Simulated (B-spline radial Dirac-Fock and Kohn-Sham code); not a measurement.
Compton profile of Ds⁹⁵⁺

System: Ds⁹⁵⁺, configuration 1s2 2s2 2p6 3s2 3p3 (predicted ground configuration).

Calculated with a radial B-spline solver, using the impulse approximation on Dirac-Fock densities. pz is in atomic units of momentum; subshell profiles are per electron, for a selection of subshells; open shells are spread over both j values by their weights.

| pz | J total | J 2s1/2 | J 3s1/2 | J 3p1/2 | J 3p3/2 |
| --- | --- | --- | --- | --- | --- |
| 7 | 0.2425 | 0.0181 | 0.0272 | 0.0228 | 0.0259 |
| 10 | 0.2133 | 0.0167 | 0.0181 | 0.0212 | 0.0229 |
| 15 | 0.1625 | 0.0136 | 0.00758 | 0.0159 | 0.0147 |
| 20 | 0.1230 | 0.0104 | 0.00390 | 0.00967 | 0.00711 |
| 30 | 0.07937 | 0.00498 | 0.00333 | 0.00231 | 0.00172 |
| 40 | 0.05349 | 0.00202 | 0.00199 | 0.000961 | 0.00150 |
| 60 | 0.02374 | 0.000506 | 0.000278 | 0.000814 | 0.000792 |
| 100 | 0.007138 | 0.000405 | 0.000104 | 0.000236 | 9.32e-05 |

Task: What is the peak value J(0), and which subshell contributes most to it?

Result: J(0) = 0.2760. The 3s1/2 subshell gives the largest part, 29 %.

Mean momentum ⟨p⟩ by subshell (a.u.): 1s1/2 167, 2s1/2 59.6, 2p1/2 75.7, 2p3/2 51.9, 3s1/2 30.1, 3p1/2 35.4, 3p3/2 28.5.
